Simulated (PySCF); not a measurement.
**How methods differ on the ionisation energy of At⁺**

At⁺ [Xe] 4f14 5d10 6s2 6p4 (3P) → At²⁺ [Xe] 4f14 5d10 6s2 6p3 (4S), as a difference of total energies. Computed with PySCF 2.14 in x2c-TZVPPall with one added diffuse shell each of s, p, d, f type (12s8p7d4f, 99 functions), with scalar relativity by spin-free X2C-1e. Correlated levels: valence: [Xe] 4f14 5d10 frozen; valence and next inner shell: [Kr] 4d10 4f14 frozen. The calculations carry no spin-orbit coupling.

| method | ionisation energy (eV) |
| --- | --- |
| UHF | 16.668 |
| LDA | 18.102 |
| PBE0 | 17.757 |
| r2SCAN | 17.697 |
| TPSSh | 17.739 |
| wB97M-V | 17.758 |
| LC-wPBE | 17.819 |
| MP2 (valence) | 17.279 |
| SCS-MP2 (valence) | 17.339 |
| SCS-MP2 (valence and next inner shell) | 17.424 |

Task: Estimate what PBE gives.

Result: 17.755 eV, closest to PBE0 among the rows shown.

Task: Estimate what MP2 (valence and next inner shell) gives.

Result: 17.431 eV, closest to SCS-MP2 (valence and next inner shell) among the rows shown.

Spin-orbit coupling is strong in these open shells (close to jj coupling). The scalar numbers leave it out and a first-order estimate fails, so it can dominate the gap to the real levels.

Errors of the correlated levels include the incompleteness of this basis and the frozen core.

For comparison: 17.88 ± 0.02 eV (semi-empirical (NIST evaluation); NIST Atomic Spectra Database, ionization energies).
